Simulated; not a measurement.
Reactions of FGaH4OSSi (`[OH][Ga]([SH])[SiH2]F`).

Calculated with an electronic-structure code (gas phase, PBE0-D4/def2-TZVP geometries, no zero-point term in ΔE). CCSD(T)/CBS is the MP2 limit (def2-TZVPP, def2-QZVPP) plus CCSD(T) − MP2 in def2-TZVPP, frozen cores. This one scheme is used for every species. For Ga outer-core shells are correlated without core-valence functions, which leaves a few kJ/mol of doubt a bond. Scalar relativity is left out up to krypton. One conformer a species, not always the lowest.

Problem. Order these by ΔE at CCSD(T)/CBS, lowest first. (Estimate.)
A. `[OH][Ga]([SH])[SiH2]F` + HCl → `[OH][Ga]([SH])[Cl]` + `F[SiH3]`
B. `[OH][Ga]([SH])[SiH2]F` + `CN[SiH3]` → `CN([SiH3])[SiH2]F` + `[OH][GaH][SH]`
C. `[OH][Ga]([SH])[SiH2]F` + `O[SiH](O)O` → `O[SiH](O)O[SiH2]F` + `[OH][GaH][SH]`
D. `[OH][Ga]([SH])[SiH2]F` + NH₃ → `[NH2][Ga]([SH])[SiH2]F` + H₂O
E. `[OH][Ga]([SH])[SiH2]F` + H₂ → `[OH][GaH][SiH2]F` + H₂S
F. `[OH][Ga]([SH])[SiH2]F` + `C[N](C)[Ga]([NH2])[SH]` → `C[N](C)[Ga]([OH])[SH]` + `[NH2][Ga]([SH])[SiH2]F`
G. `[OH][Ga]([SH])[SiH2]F` + `[Cl][AlH][Cl]` → `F[SiH2][AlH][Cl]` + `[OH][Ga]([SH])[Cl]`
H. `[OH][Ga]([SH])[SiH2]F` + `O[SiH3]` → `[OH][GaH][SH]` + `O[SiH2][SiH2]F`

Solution. C (-1.27 eV), A (-1.11 eV), B (-0.78 eV), F (-0.07 eV), D (+0.13 eV), H (+0.24 eV), G (+0.70 eV), E (+0.82 eV).

Largest T1 diagnostic: 0.015, for `[OH][GaH][SiH2]F`.

Wall times of runs on species here (2 to 15 atoms): PBE0-D4/def2-TZVPP single point (21 runs), 0.05 to 11 s each on 2 to 4 threads, plus one NVIDIA H100 GPU for 2 of the runs; PBE0-D4/def2-TZVP vibrational analysis (16 runs), 0.15 s to 2.8 min each on 2 to 4 threads. They ran on various AMD EPYC, Arm Neoverse and Intel Xeon processors (where recorded). Some hosts and some GPUs were shared with other jobs. The program was a development build.
